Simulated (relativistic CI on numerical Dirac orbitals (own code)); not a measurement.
# What each ingredient does to the levels of Hs101+

Base calculation: Dirac-Coulomb-Breit CI, orbitals from a KLI potential per configuration, model QED (radiative potential, 1s self-energy scaled to tabulated hydrogen-like ionisation energies), unscaled Slater integrals.

Configurations in the expansion (outside the closed core 1s2): 2s²2p³, 2s2p⁴, 2p⁵, 2s²2p²3s, 2s²2p²3p, 2s²2p²3d, 2p⁴3s, 2p⁴3p, 2s2p³3s, 2p⁴3d, 2s2p³3p, 2s²2p²4s, 2s²2p²4p, 2s2p³3d, 2s²2p²4d, 2s²2p3s², 2s²2p²4f, 2s²2p3s3p, 2s²2p3s3d, 2s²2p²5s, 2s²2p3p², 2s²2p²5p, 2s²2p²5d, 2s²2p²5f, 2s²2p²5g, 2s²2p3p3d, 2s²2p3d², 2s2p²3s², 2s2p³4s, 2s2p³4p, 2s2p²3s3p, 2s2p³4d, 2s2p³4f, 2s2p²3s3d, 2s2p²3p², 2s2p²3p3d. Levels of other configurations are missing.

Variants: (1) valence Slater integrals scaled by 0.9; (2) configuration mixing switched off; (3) only the first 3 configurations. Shifts of the energy above 2s²2p³ ²P°3/2, in eV, for the lowest level and the first level of each name with at least 55 % of one term (blank where a level changes its place among those of its configuration and J or its character, or is not in the variant):

| Level | Base | Δ(1) | Δ(2) | Δ(3) |
| --- | --- | --- | --- | --- |
| 2s²2p³ ²P°3/2 | 0.0 | 0.0 | 0.0 | 0.0 |
| 2s²2p³ ⁴S°3/2 | 9085.7 | +5.8 | -3.7 | -3.0 |
| 2s²2p³ ²D°5/2 | 9099.6 | +1.1 | -3.7 | -3.0 |
| 2s²2p³ ²P°1/2 | 9206.9 | -5.2 | -2.3 | -3.0 |
| 2s2p⁴ ⁴P5/2 | 9719.7 | +8.8 | -2.9 | -2.3 |
| 2s2p⁴ ²S1/2 | 9911.3 | -6.6 | -2.3 | -1.6 |
| 2s2p⁴ ⁴P3/2 | 18881.2 | +11.7 | -4.8 | -4.1 |
| 2s2p⁴ ²D5/2 | 18919.0 | +3.8 | -4.6 | -3.9 |
| 2s2p⁴ ²D3/2 | 19060.6 | -7.8 | -4.2 | -3.5 |
| 2s2p⁴ ²P1/2 | 19062.8 | -6.3 | -4.2 | -3.5 |
| 2p⁵ ²P°3/2 | 19763.9 | -0.6 | -12.3 | -2.4 |
| 2s²2p²3s ⁴P3/2 | 27053.6 | +4.8 | -2.0 |  |
| 2s²2p²3s ²D5/2 | 27065.1 | +0.6 | -2.8 |  |
| 2s²2p²3s ²P1/2 | 27071.4 | +2.8 | -3.6 |  |
| 2s²2p²3s ²D3/2 | 27080.4 | -0.3 | -2.3 |  |
| 2p⁵ ²P°1/2 | 28933.9 | +1.3 | -5.4 | -3.3 |
| 2s²2p²3p ²F°7/2 | 29929.9 | +1.6 | -3.8 |  |
| 2s²2p²3p ²D°5/2 | 29982.7 | -2.9 | -3.4 |  |
| 2s²2p²3d ²G7/2 | 30094.6 | +0.8 | -4.0 |  |
| 2s²2p²3d ⁴D1/2 | 30101.3 | +4.2 | -4.0 |  |

At this charge energies of transitions that change n are usually good to better than 1 %, and those within a shell (Δn = 0) to a few per cent.

Ionisation energy from the two ground configurations alone: base 37527.1 eV. The NIST ASD value (theoretical) is 37500 eV.

LS names give the leading component of a level, which can be under half, so a name can repeat, a term be missing and a line seem to break the LS rules.

Cost: 4 timed runs behind this took 0.06 to 2.4 s of wall time each, on one thread (processor not recorded).
